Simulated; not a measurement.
Species: the actinium ion Ac39+. Configuration: [Kr] 4d10 4f4.

Method: Dirac Kohn-Sham, OLYP, spin-unpolarised, spherical densities, finite nucleus; open shells fill j = l - 1/2 first; Fermi nuclear charge, rms radius 5.6697 fm; computed with a radial shooting solver on a logarithmic mesh with Libxc functionals.

Energy parts (eV):
part                       energy
total                  -677568.83
kinetic                 819457.39
electron-nucleus      -1657102.11
Hartree                 170792.26
exchange-correlation    -10716.37

Orbitals (lengths in bohr, moments of r in powers of bohr; <r^-3> diverges for s and p1/2; r(max) is where P^2 peaks):
\begin{tabular}{lrrrrrr}
orbital & occ. & eigenvalue (eV) & <r^-3> & <1/r> & <r> & r(max) \\ \hline
1s1/2 & 2 & -108312.4 & - & 115.6 & 0.01434 & 0.008618 \\
2s1/2 & 2 & -21257.14 & - & 29.03 & 0.05946 & 0.05105 \\
2p1/2 & 2 & -20549.35 & - & 29.00 & 0.04833 & 0.03672 \\
2p3/2 & 4 & -17300.23 & 31330 & 21.93 & 0.05814 & 0.04527 \\
3s1/2 & 2 & -6454.702 & - & 10.65 & 0.1540 & 0.1436 \\
3p1/2 & 2 & -6132.726 & - & 10.56 & 0.1449 & 0.1332 \\
3p3/2 & 4 & -5382.992 & 7760 & 8.705 & 0.1622 & 0.1500 \\
3d3/2 & 4 & -4865.387 & 1373 & 8.596 & 0.1401 & 0.1157 \\
3d5/2 & 6 & -4710.314 & 1078 & 8.209 & 0.1452 & 0.1202 \\
4s1/2 & 2 & -2634.222 & - & 4.804 & 0.3225 & 0.3131 \\
4p1/2 & 2 & -2489.995 & - & 4.715 & 0.3192 & 0.3083 \\
4p3/2 & 4 & -2270.760 & 2329 & 4.087 & 0.3482 & 0.3379 \\
4d3/2 & 4 & -2040.498 & 399.9 & 3.948 & 0.3388 & 0.3228 \\
4d5/2 & 6 & -1996.826 & 308.9 & 3.817 & 0.3469 & 0.3309 \\
4f5/2 & 4 & -1709.975 & 81.05 & 3.616 & 0.3208 & 0.2730 \\
4f7/2 & 0 & -1697.378 & 76.69 & 3.568 & 0.3244 & 0.2763 \\
\end{tabular}

The highest occupied level is 4f5/2 at -1710.0 eV. The density falls to 0.001 e/bohr^3 at r = 1.01 bohr. For comparison, the ionisation energy in NIST's Atomic Spectra Database is 1750 eV (theoretical). In exact Kohn-Sham theory the highest level is minus the ionisation energy, but local and semilocal functionals leave it too shallow, through self-interaction and a potential that decays too fast; potentials with the right tail come closer.

Beside tabulated values, note that spin-unpolarised runs miss the spin-polarisation part of the exchange energy of open shells.

Cost: the calculation behind this needed 0.1 s on one thread (processor not recorded).
